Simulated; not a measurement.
Th8+, configuration [Xe] 4f14 5d9.5 6s2 6p2 5f0.5 (fractional occupations, a model configuration).

Method: scalar-relativistic Kohn-Sham, B86b exchange with PBE correlation, spin-polarised, spherical densities, finite nucleus; open shells are filled with parallel spins first (spin-orbit coupling, left out, can overturn this in heavy ions); Fermi nuclear charge, rms radius 5.7848 fm; computed with a radial shooting solver on a logarithmic mesh with Libxc functionals.

Energy parts (hartree):
| part | energy |
|---|---|
| total | -26419.3875 |
| kinetic | 30763.5280 |
| electron-nucleus | -66301.9103 |
| Hartree | 9570.6455 |
| exchange-correlation | -451.6508 |

Orbitals (lengths in bohr, moments of r in powers of bohr):
orbital  occ.  eigenvalue (hartree)      <r>   <1/r>
1s up       1             -4043.105  0.01410   117.9
1s down     1             -4043.101  0.01410   117.9
2s up       1             -752.7979  0.05923   27.78
2s down     1             -752.7926  0.05923   27.78
2p up       3             -631.0320  0.05486   23.49
2p down     3             -631.0261  0.05486   23.49
3s up       1             -191.3971   0.1528   10.26
3s down     1             -191.3913   0.1528   10.26
3p up       3             -157.3753   0.1565   9.046
3p down     3             -157.3690   0.1565   9.046
3d up       5             -126.7492   0.1422   8.414
3d down     5             -126.7425   0.1422   8.414
4s up       1             -50.81216   0.3317   4.470
4s down     1             -50.80368   0.3317   4.470
4p up       3             -39.67826   0.3563   3.955
4p down     3             -39.67009   0.3563   3.955
4d up       5             -28.09743   0.3705   3.572
4d down     5             -28.08823   0.3704   3.572
4f up       7             -15.69996   0.3698   3.223
4f down     7             -15.68935   0.3697   3.224
5s up       1             -13.93585   0.6957   2.000
5s down     1             -13.90233   0.6952   2.001
5p up       3             -10.52436   0.7809   1.734
5p down     3             -10.48557   0.7798   1.736
5d up       5              -6.82241   0.9146   1.441
5d down   4.5              -6.77282   0.9110   1.446
5f up     0.5              -3.42494    1.267   1.008
5f down     0              -3.34614    1.256   1.019
6s up       1              -4.93100    1.438  0.9194
6s down     1              -4.83072    1.435  0.9238
6p up       2              -3.94609    1.650  0.7909
6p down     0              -3.84139    1.654  0.7896
6d up       0              -2.84111    2.013  0.6462
6d down     0              -2.74998    2.033  0.6373
7s up       0              -2.47601    2.597  0.5091
7s down     0              -2.41333    2.615  0.5051

The highest occupied level is 5f up at -93.197 eV. The configuration is held as typed, so some empty levels lie below it. The spin density at the nucleus is -30.95 e/bohr^3 (1s -3.51, 2s -0.76, 3s 0.30, 4s 3.63, 5s -10.95, 6s -19.66).

Cost: the run behind this took 0.31 s (wall time) on one thread (processor not recorded).
